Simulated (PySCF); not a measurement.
PySCF was given this input:
```python
from pyscf import gto, scf

mol = gto.M(
    atom='''
P    -0.000000   -0.000000   -1.021754
P     0.000000    0.000000    1.021754
''',
    basis='cc-pvqz',
    charge=0,
    spin=2,
    verbose=4,
)

mf = scf.UHF(mol)
mf = mf.density_fit(auxbasis='def2-universal-jkfit')
mf.kernel()
```

What does this run give for the total energy, number of basis functions, <S^2>, nuclear repulsion energy, HOMO energy?


- total energy = -681.443739 Ha
- number of basis functions = 118
- <S^2> = 2.036
- nuclear repulsion energy = 58.2649 Eh
- HOMO energy = -8.62 eV

These values belong to the state on which the SCF converged, which isn't shown to be the lowest.
